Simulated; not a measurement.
`CCC(Cl)CC(Cl)CC(Cl)CC(Cl)CC(Cl)CC(Cl)CC(C)Cl`. Charge 0, multiplicity 1. Geometry PBE-D4/def2-SVP; atoms count from 1.

Cartesian coordinates in Å:
```
C -2.8178 0.5319 -6.0802
C -2.9230 1.3875 -4.8191
C -3.9650 0.8934 -3.8191
Cl -3.5046 -0.8020 -3.2406
C -4.3048 1.8127 -2.6397
C -3.2307 2.3581 -1.6915
Cl -2.1773 3.6015 -2.5221
C -2.3201 1.3545 -0.9844
C -3.0616 0.3587 -0.0937
Cl -4.0250 1.2460 1.1844
C -2.1613 -0.7235 0.5142
C -0.7610 -0.3386 0.9954
Cl -0.8609 0.9587 2.2776
C 0.0077 -1.5711 1.4829
C 1.5188 -1.3894 1.6852
Cl 2.3126 -3.0219 1.4023
C 1.9179 -0.8343 3.0504
C 3.3281 -0.2596 3.1997
Cl 3.5544 1.0936 1.9762
C 4.4972 -1.2347 3.0971
C 5.8554 -0.6414 3.4583
C 7.0053 -1.6204 3.2787
Cl 5.8306 -0.0611 5.1990
H -3.7899 0.4740 -6.6137
H -2.5087 -0.5031 -5.8331
H -2.0730 0.9537 -6.7836
H -1.9376 1.4761 -4.3183
H -3.2084 2.4295 -5.0827
H -4.9163 0.7017 -4.3572
H -5.0627 1.3008 -2.0079
H -4.8308 2.6907 -3.0735
H -3.7593 2.9411 -0.9123
H -1.5968 1.9272 -0.3695
H -1.7433 0.7730 -1.7342
H -3.8351 -0.1659 -0.6844
H -2.7125 -1.2364 1.3291
H -2.0116 -1.4785 -0.2906
H -0.1937 0.1402 0.1714
H -0.1255 -2.3418 0.6959
H -0.4638 -1.9775 2.4029
H 1.9308 -0.7365 0.8882
H 1.2017 -0.0194 3.2810
H 1.7702 -1.6196 3.8244
H 3.3908 0.2543 4.1801
H 4.2861 -2.0980 3.7659
H 4.5585 -1.6464 2.0679
H 6.0230 0.2805 2.8654
H 6.8541 -2.5283 3.8977
H 7.9692 -1.1588 3.5660
H 7.0695 -1.9314 2.2144
```

Single mean-field runs in def2-TZVP are fitted with def2-universal-jkfit.

Q: Estimate the Mulliken populations of the heavy atoms from the PBE0/def2-TZVP orbitals of the program.

A: 
```csv
atom,charge (e)
C1,-0.36
C2,-0.22
C3,0.00
Cl4,-0.20
C5,-0.27
C6,0.05
Cl7,-0.17
C8,-0.33
C9,0.01
Cl10,-0.17
C11,-0.22
C12,-0.11
Cl13,-0.15
C14,-0.16
C15,-0.01
Cl16,-0.18
C17,-0.23
C18,0.01
Cl19,-0.19
C20,-0.30
C21,0.04
C22,-0.35
Cl23,-0.19
```
Mulliken values depend strongly on the basis.

Q: And the Mayer bond orders between heavy atoms (over 0.3)?

A: C1–C2 1.00 (1.53 Å); C2–C3 1.02 (1.53 Å); C3–Cl4 0.93 (1.85 Å); C3–C5 1.02 (1.53 Å); C5–C6 0.97 (1.53 Å); C6–Cl7 0.98 (1.83 Å); C6–C8 1.01 (1.53 Å); C8–C9 0.96 (1.53 Å); C9–Cl10 0.98 (1.83 Å); C9–C11 1.00 (1.53 Å); C11–C12 1.01 (1.53 Å); C12–Cl13 0.99 (1.83 Å); C12–C14 1.02 (1.53 Å); C14–C15 0.95 (1.54 Å); C15–Cl16 0.97 (1.84 Å); C15–C17 1.01 (1.53 Å); C17–C18 0.99 (1.53 Å); C18–Cl19 0.95 (1.84 Å); C18–C20 1.02 (1.53 Å); C20–C21 1.01 (1.53 Å); C21–C22 1.00 (1.52 Å); C21–Cl23 0.96 (1.84 Å).
